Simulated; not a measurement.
Reactions of `C[O][Ta]([NH2])([F])=[S]`.

Gas-phase electronic energies from the program, PBE0-D4/def2-TZVP geometries. CCSD(T)/CBS adds triple-zeta CCSD(T) − MP2 to the extrapolated MP2 energy (def2 sets, frozen cores). This one scheme is used for every species. DFT in def2-TZVPP. Triplets are unrestricted, without spin–orbit coupling. def2 core potentials past Kr. For Ge, Mg, Ta outer-core shells are correlated without core-valence functions, which leaves a few kJ/mol of doubt a bond. Scalar relativity is left out up to krypton. Each species was taken in one conformer, which may not be the lowest.

```tsv
reaction	CCSD(T)/CBS(def2) (kJ/mol)
`C[O][Ta]([NH2])([F])=[S]` + CH₄ → `[CH3][Ta]([NH2])([F])=[S]` + CH₃OH	166
`C[O][Ta]([NH2])([F])=[S]` + HCl → `[NH2][Ta]([F])(=[S])[Cl]` + CH₃OH	-8
`C[O][Ta]([NH2])([F])=[S]` + `[CH3][Mg][CH3]` → `C[CH2][Mg][CH3]` + `[NH2][Ta]([OH])([F])=[S]`	-19
`C[O][Ta]([NH2])([F])=[S]` + H–F → `[NH2][Ta]([F])([F])=[S]` + CH₃OH	-8
`C[O][Ta]([NH2])([F])=[S]` → `[CH2]` (triplet) + `[NH2][Ta]([OH])([F])=[S]`	?
`C[O][Ta]([NH2])([F])=[S]` + `B[NH][GeH3]` → `B[N](C)[GeH3]` + `[NH2][Ta]([OH])([F])=[S]`	-13
`C[O][Ta]([NH2])([F])=[S]` + H₂O → `[NH2][Ta]([OH])([F])=[S]` + CH₃OH	17
`C[O][Ta]([NH2])([F])=[S]` + NH₃ → `[NH2][Ta]([NH2])([F])=[S]` + CH₃OH	?
```

(1) Fill in the missing values. (Estimate.)

Largest T1 diagnostic: 0.020, for `[NH2][Ta]([F])([F])=[S]`.

## Answers

(1) The program gave: `C[O][Ta]([NH2])([F])=[S]` → `[CH2]` (triplet) + `[NH2][Ta]([OH])([F])=[S]`: +391.9 kJ/mol; `C[O][Ta]([NH2])([F])=[S]` + NH₃ → `[NH2][Ta]([NH2])([F])=[S]` + CH₃OH: +64.5 kJ/mol.

Wall times of runs on species here (2 to 12 atoms): PBE0-D4/def2-TZVPP single point (17 runs), 0.15 to 4.4 s each on 2 to 4 threads, plus one NVIDIA H100 GPU for one of the runs; PBE0-D4/def2-TZVP vibrational analysis (17 runs), 0.8 s to 3 min each on 2 to 4 threads, plus one NVIDIA H100 GPU for 2 of the runs. They ran on various AMD EPYC, Arm Neoverse and Intel Xeon processors (where recorded). Some hosts and some GPUs were shared, and the program was a development build.
